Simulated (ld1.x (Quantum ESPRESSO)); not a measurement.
## protactinium, TM: configuration errors across variants

- Element: protactinium
- Generator: ld1.x (Quantum ESPRESSO) 7.5
- Type: norm-conserving Troullier–Martins (Kleinman–Bylander form)
- Functional: PBE
- Relativity: scalar-relativistic
- Frozen core: [Rn]
- Valence charge: 5
- Reference configuration: 5f2 6d2 7s1 7p0
- Partial waves: 7s (bound): rc 3.10 bohr; 7p (bound, empty): rc 4.20 bohr; 6d (bound): rc 3.95 bohr; 5f (bound): rc 1.35 bohr
- Local potential: the f channel
- Core correction: Bessel-smoothed model core, default radius (core density twice the valence density)

All-electron excitation energies from the reference (eV): (1) 5f2 6d1 7s2 7p0 -1.860; (2) 5f2 6d1 7s1 7p0 4.728; (3) 5f2 6d1 7s0 7p0 16.553; (4) 5f2 6d2 7s0 7p0 6.129; (5) 5f1 6d0 7s0 7p0 65.482; (6) 5f3 6d0 7s2 7p0 -1.062; (7) 5f2 6d0 7s0 7p0 34.440.

2 further variants failed, have other tests or another functional or relativity, and are left out.

A true bound ghost makes a file unfit for plane-wave use even where its test errors are small: the radial tests pick states by their node count and pass the ghost by.

Errors AE − PS in meV (a dash: test not solved or not reliable):

| change | (1) | (2) | (3) | (4) | (5) | (6) | (7) | bound ghosts |
| --- | --- | --- | --- | --- | --- | --- | --- | --- |
| base | -13 | -19 | -94 | -15 | -2272 | -158 | -416 | s, p, d |
| wave 6d (bound): rc 3.95 bohr becomes 6d (bound): rc 2.96 bohr | -13 | -20 | -94 | -15 | -2280 | -158 | -420 | s, p, d |
| local potential all-electron potential smoothed inside 2.10 bohr (lloc = -1) | -12 | -15 | -92 | -15 | -2285 | -162 | -416 | s, p |
| wave 7p (bound): rc 4.20 bohr becomes 7p (bound): rc 3.40 bohr | -13 | -19 | -94 | -15 | -2272 | -158 | -416 | s, p, d |
| wave 7s (bound): rc 3.10 bohr becomes 7s (bound): rc 3.22 bohr | -14 | -19 | -93 | -16 | -2260 | -155 | -414 | s, p, d |

(1) Give the same row for: all radii but the core radius scaled by about 1.08 (s 3.34, p 4.52, d 4.26, f 1.46 bohr).

Answers

(1) -13, -19, -92, -17, -2174, -161, -387; bound ghosts: s, p, d.

Time and hardware: 6 timed runs behind this took 1.9 to 2.8 s of wall time each (median 1.9 s), on one thread (processor not recorded).
